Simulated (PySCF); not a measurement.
A survey of ¹⁵N NMR shifts

- NMR shieldings at PBE0/pcSseg-1/GIAO
- coordinates at the GFN2-xTB level
- run in PySCF 2.14.0 with density-fitted response routines
- a single conformation, gas phase, equivalent nuclei averaged, no relativistic terms

Shieldings were converted by a linear fit to measured shifts: ¹⁵N (scatter 6.3 ppm rms vs CH3NO2, solution or neat liquid). Occasional misses reach two or three times the rms, and more in compound classes unlike the fitted ones.

Task: Give the ¹⁵N shifts of `CCCNC[SiH2]C#N`, `N#C[SiH2][Si@H](C[SiH3])C(Cl)Cl`, `C=CCN([SiH3])/N=C/C`, `C[Si@]1(N)NCC12CC2`, `CS[Si@](N)(C#N)[SiH2][SiH2]C#N`, `C=N[C@@H]1CCN([SiH3])C1`, `C=C/C=N/N[SiH](C)C`, `N[SiH2][SiH2]NCC(F)(F)F`, `CO[Si@@H]([SiH3])C#N`.

Result: 
```
                                                             compound                                            environment  δ (ppm)
                [CH3:1][CH2:2][CH2:3][NH:4][CH2:5][SiH2:6][C:7]#[N:8]                                   N8: nitrile nitrogen    -58.2
                [CH3:1][CH2:2][CH2:3][NH:4][CH2:5][SiH2:6][C:7]#[N:8]                                     N4: amine nitrogen   -348.5
                                      N#C[SiH2][Si@H](C[SiH3])C(Cl)Cl                                       nitrile nitrogen    -52.6
            [CH2:1]=[CH:2][CH2:3][N:4]([SiH3:5])/[N:6]=[CH:7]/[CH3:8]                                     N6: imine nitrogen    -34.9
            [CH2:1]=[CH:2][CH2:3][N:4]([SiH3:5])/[N:6]=[CH:7]/[CH3:8]                          N4: nitrogen bonded to O or N   -282.1
          [CH3:1][Si@:2]1([NH2:3])[NH:4][CH2:5][C:6]12[CH2:7][CH2:8]2  N4: nitrogen bonded to C, Si, H, in a 4-membered ring   -341.5
          [CH3:1][Si@:2]1([NH2:3])[NH:4][CH2:5][C:6]12[CH2:7][CH2:8]2                         N3: nitrogen bonded to Si, 2 H   -358.0
[CH3:1][S:2][Si@:3]([NH2:4])([C:5]#[N:6])[SiH2:7][SiH2:8][C:9]#[N:10]                                  N10: nitrile nitrogen    -56.0
[CH3:1][S:2][Si@:3]([NH2:4])([C:5]#[N:6])[SiH2:7][SiH2:8][C:9]#[N:10]                                   N6: nitrile nitrogen    -65.3
[CH3:1][S:2][Si@:3]([NH2:4])([C:5]#[N:6])[SiH2:7][SiH2:8][C:9]#[N:10]                         N4: nitrogen bonded to Si, 2 H   -369.4
          [CH2:1]=[N:2][C@@H:3]1[CH2:4][CH2:5][N:6]([SiH3:7])[CH2:8]1                                     N2: imine nitrogen     -7.1
          [CH2:1]=[N:2][C@@H:3]1[CH2:4][CH2:5][N:6]([SiH3:7])[CH2:8]1   N6: nitrogen bonded to 2 C, Si, in a 5-membered ring   -358.3
            [CH2:1]=[CH:2]/[CH:3]=[N:4]/[NH:5][SiH:6]([CH3:7])[CH3:8]                                     N4: imine nitrogen    -27.3
            [CH2:1]=[CH:2]/[CH:3]=[N:4]/[NH:5][SiH:6]([CH3:7])[CH3:8]                          N5: nitrogen bonded to O or N   -266.6
         [NH2:1][SiH2:2][SiH2:3][NH:4][CH2:5][C:6]([F:7])([F:8])[F:9]                        N4: nitrogen bonded to C, Si, H   -387.9
         [NH2:1][SiH2:2][SiH2:3][NH:4][CH2:5][C:6]([F:7])([F:8])[F:9]                         N1: nitrogen bonded to Si, 2 H   -399.7
                                                 CO[Si@@H]([SiH3])C#N                                       nitrile nitrogen    -58.1
```

Cost: 9 timed runs behind this (PBE0/pcSseg-1 NMR shielding; inputs of 13 to 20 atoms) took 31 s to 2 min of wall time each (median 92 s), on one thread of various AMD EPYC, Arm Neoverse and Intel Xeon processors (where recorded). Some hosts were shared with other jobs.
